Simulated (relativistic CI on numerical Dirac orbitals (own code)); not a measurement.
# Inner-shell lines of No73+

Computed by Dirac-Coulomb-Breit CI, orbitals from a KLI potential per configuration, QED by a radiative potential, valence Slater integrals scaled by 0.85 (own radial code, finite nucleus).

CI space (outside the closed core 1s2 2s2 3s2 3p6 3d10): 2p6 4s, 2p5 4s2, 2p5 4s 4d, 2p5 4s 5s, 2p5 4p 4d, 2p6 4p, 2p5 4s 4p. Levels of other configurations are missing.

The table holds the strongest lines. The upper levels have an inner-shell vacancy. Auger decay, open to those above the ionisation limit, is not computed, and radiative decays to configurations outside the model are missing too. Absolute energies can be off by a few tenths of a per cent, and at this charge the scaling can make term splittings too narrow, so close lines can change order. LS names give the leading component, which can be well under half, for lower levels too. Brackets number the levels in order of energy.

| λ (Å) | Upper | Lower | A (s⁻¹) | gA (s⁻¹) |
| --- | --- | --- | --- | --- |
| 0.568919 | 2p5 4p 4d 2D_5/2 [61] | 2p6 4p 2P°_3/2 [3] | 2.44e+14 | 1.46e+15 |
| 0.568755 | 2p5 4p 4d 2P_3/2 [63] | 2p6 4p 2P°_3/2 [3] | 3.07e+14 | 1.23e+15 |
| 0.568632 | 2p5 4p 4d 2P_1/2 [64] | 2p6 4p 2P°_3/2 [3] | 6.20e+14 | 1.24e+15 |
| 0.568593 | 2p5 4p 4d 2P_1/2 [44] | 2p6 4p 2P°_1/2 [2] | 2.68e+15 | 5.35e+15 |
| 0.568528 | 2p5 4p 4d 2D_5/2 [66] | 2p6 4p 2P°_3/2 [3] | 1.96e+15 | 1.18e+16 |
| 0.568511 | 2p5 4p 4d 2D_3/2 [45] | 2p6 4p 2P°_1/2 [2] | 2.63e+15 | 1.05e+16 |
| 0.568489 | 2p5 4s 4d 2P°_3/2 [29] | 2p6 4s 2S_1/2 [1] | 2.45e+15 | 9.79e+15 |
| 0.568339 | 2p5 4s 4d 2P°_1/2 [30] | 2p6 4s 2S_1/2 [1] | 2.64e+15 | 5.28e+15 |
| 0.568237 | 2p5 4p 4d 2P_3/2 [68] | 2p6 4p 2P°_3/2 [3] | 7.20e+14 | 2.88e+15 |
| 0.56823 | 2p5 4p 4d 2D_5/2 [69] | 2p6 4p 2P°_3/2 [3] | 4.77e+14 | 2.86e+15 |
| 0.568195 | 2p5 4p 4d 2P_3/2 [70] | 2p6 4p 2P°_3/2 [3] | 1.58e+15 | 6.31e+15 |
| 0.568134 | 2p5 4p 4d 2S_1/2 [71] | 2p6 4p 2P°_3/2 [3] | 2.07e+15 | 4.14e+15 |
| 0.440844 | 2p5 4p 4d 2D_3/2 [94] | 2p6 4p 2P°_1/2 [2] | 1.93e+15 | 7.71e+15 |
| 0.440701 | 2p5 4s 4d 4D°_1/2 [87] | 2p6 4s 2S_1/2 [1] | 2.07e+15 | 4.14e+15 |
| 0.440687 | 2p5 4p 4d 4D_3/2 [102] | 2p6 4p 2P°_3/2 [3] | 4.78e+14 | 1.91e+15 |
| 0.440613 | 2p5 4s 4d 2P°_3/2 [88] | 2p6 4s 2S_1/2 [1] | 2.03e+15 | 8.14e+15 |
| 0.440596 | 2p5 4p 4d 4D_3/2 [105] | 2p6 4p 2P°_3/2 [3] | 1.53e+15 | 6.13e+15 |
| 0.44059 | 2p5 4p 4d 2P_1/2 [95] | 2p6 4p 2P°_1/2 [2] | 2.01e+15 | 4.01e+15 |
| 0.440552 | 2p5 4p 4d 4P_1/2 [106] | 2p6 4p 2P°_3/2 [3] | 1.97e+15 | 3.94e+15 |
| 0.440543 | 2p5 4p 4d 2D_5/2 [107] | 2p6 4p 2P°_3/2 [3] | 1.91e+15 | 1.15e+16 |

The run behind this took 0.36 s on one thread (processor not recorded).
